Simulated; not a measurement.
Harmonic frequencies (cm⁻¹) at PBE0-D4/def2-TZVP from the program: 38, 44, 83, 320, 602, 696, 728, 735, 755, 878, 937, 954, 957, 974, 999, 1149, 2226, 2243, 2248, 2252, 2274.

Each molecule was computed in one conformer, which needn't be the lowest.

Which molecule is it?
A. `C#C[Si](Cl)(Cl)C#C`
B. `F[SiH2]O[SiH3]`
C. `C[Si](N)(F)Cl`
D. `O[SiH](F)[SiH3]`

B.

Wall-clock times of runs on species here: PBE0-D4/def2-TZVP vibrational analysis (4 runs), 2.1 to 5 min each. They ran on 2 to 4 threads of Arm Neoverse V1 (where recorded). Some shared hosts; development build.
